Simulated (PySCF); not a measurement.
Electron correlation in Ba (barium, neutral)

[Xe] 6s1 6p1, high-spin 3P determinant (an excited configuration). Calculation: PySCF 2.14, in x2c-TZVPPall; the spin-free X2C one-electron Hamiltonian (Gaussian nucleus). Frozen: [Kr] 4d10; 10 electrons correlated.

```tsv
level	correlation energy (mhartree)
CCSD	-186.31
(T)	-5.20
CCSD(T)	-191.51
```

Diagnostics: T1 = 0.022, D1 = 0.0940, largest double amplitude 0.064.

Spin-orbit coupling, absent here, splits the open shell strongly.

Cost of the coupled-cluster step: roughly 8 core-seconds, for 10 correlated electrons.

The basis was made for the ground configuration and has no added diffuse functions, which can raise the energy of the promoted electron.

This basis was not built for core-valence correlation, so the inner-shell part is incomplete.
